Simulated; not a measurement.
Reaction (formal exchange of groups at a B–O bond): `CBO[SiH2][SiH3]` + `O[SiH2]I` → `CB[SiH](O)I` + `O[SiH2][SiH3]`

Program: an electronic-structure code. Geometries: PBE0-D4/def2-TZVP. ΔE: electronic, gas phase. CBS: MP2 limit from def2 TZ/QZ plus the TZ coupled-cluster correction, frozen cores. Functionals use def2-TZVPP. Elements past krypton have def2 core potentials. For I outer-core shells are correlated without core-valence functions, which leaves a few kJ/mol of doubt a bond. Each species was taken in one conformer, which may not be the lowest.

Q: Is it downhill or uphill in electronic energy at CCSD(T)/CBS, and by how much? (An estimate is asked.)

A: Computed: Uphill: ΔE = +1.55 eV.

Q: What do these levels give: r2SCAN-D4, PBE0-D4, ωB97M-V, B2PLYP, MP2/def2-TZVPP, SCS-MP2/def2-TZVPP, CCSD/def2-TZVPP, CCSD(T)/def2-TZVPP, HF/def2-QZVPP, SCS-MP2/def2-QZVPP, HF/CBS(def2), MP2/CBS(def2)? (Estimate.)

A: the program gave: r2SCAN-D4 1.50, PBE0-D4 1.45, ωB97M-V 1.60, B2PLYP 1.61, MP2/def2-TZVPP 1.60, SCS-MP2/def2-TZVPP 1.64, CCSD/def2-TZVPP 1.60, CCSD(T)/def2-TZVPP 1.57, HF/def2-QZVPP 1.81, SCS-MP2/def2-QZVPP 1.63, HF/CBS(def2) 1.82, MP2/CBS(def2) 1.58 eV.

Largest T1 diagnostic among the species: 0.013.

From PBE to PBE0 (25 % exact exchange), in def2-TZVPP and without D4, ΔE moves by +0.08 eV. In def2-TZVPP, CCSD(T) changes the Hartree–Fock value by −0.23 eV (the triples alone add −0.03 eV) and MP2 changes it by −0.20 eV.

Wall-clock times of runs on species here (6 to 14 atoms): PBE0-D4/def2-TZVPP single point (4 runs), 2.6 to 14 s each on 2 to 4 threads; CCSD(T)/def2-TZVPP single point (4 runs), 2.4 s to 18 min each on 2 to 4 threads, plus one NVIDIA H100 GPU for one of the runs. They ran on various AMD EPYC and Arm Neoverse processors. The hosts and some GPUs were shared, and the program was a development build.
